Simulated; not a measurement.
The numbers below are computed, except where a source is named.
All-electron atom: Am3+ in [Xe] 4f14 5d10 5f6 6s1 6p6 7s1 (not the ground configuration).

Level of theory: scalar-relativistic Kohn-Sham, PBEsol, spin-polarised, spherical densities, point nucleus; open shells are filled with parallel spins first (spin-orbit coupling, left out, can overturn this in heavy ions) (a radial shooting solver on a logarithmic mesh with Libxc functionals).

Energy parts (eV):
total: -826678.47
kinetic: 987907.30
electron-nucleus: -2104376.34
Hartree: 303188.58
exchange-correlation: -13398.01

Orbitals (lengths in bohr, moments of r in powers of bohr):
orbital  occ.  eigenvalue (eV)       <r^4>
1s up       1        -125655.9   1.640e-07
1s down     1        -125655.8   1.640e-07
2s up       1        -23813.34  0.00002212
2s down     1        -23813.26  0.00002212
2p up       3        -19539.73  0.00002090
2p down     3        -19539.65  0.00002090
3s up       1        -6099.337   0.0007795
3s down     1        -6098.582   0.0007794
3p up       3        -4923.294   0.0009558
3p down     3        -4922.507   0.0009556
3d up       5        -3958.254   0.0007409
3d down     5        -3957.622   0.0007408
4s up       1        -1607.671     0.01549
4s down     1        -1607.110     0.01549
4p up       3        -1224.303     0.02193
4p down     3        -1223.797     0.02192
4d up       5        -857.7213     0.02728
4d down     5        -857.1622     0.02724
4f up       7        -475.4914     0.02982
4f down     7        -474.6938     0.02969
5s up       1        -388.5782      0.2684
5s down     1        -386.1354      0.2653
5p up       3        -268.3283      0.4478
5p down     3        -265.1688      0.4411
5d up       5        -146.8596      0.8862
5d down     5        -142.9196      0.8727
6s up       1         -84.6566       5.826
6s down     0         -80.1856       6.098
6p up       3         -54.4303       13.04
6p down     3         -50.8893       14.01
5f up       6         -36.6341       5.525
5f down     0         -32.2597       6.266
7s up       1         -25.5586       137.9
7s down     0         -23.7011       147.0

The highest occupied level is 7s up at -25.559 eV. The configuration is held as typed, so some empty levels lie below it. Spin moment in Bohr magnetons: 8. The density falls to 0.001 e/bohr^3 at r = 4.06 bohr. Summed over all electrons, <r^2> = 56.99 bohr^2, which gives a Langevin (diamagnetic) susceptibility term of -45.1 x 10^-6 cm^3/mol.

Run time: the run behind this took 0.49 s of wall time on one thread (processor not recorded).
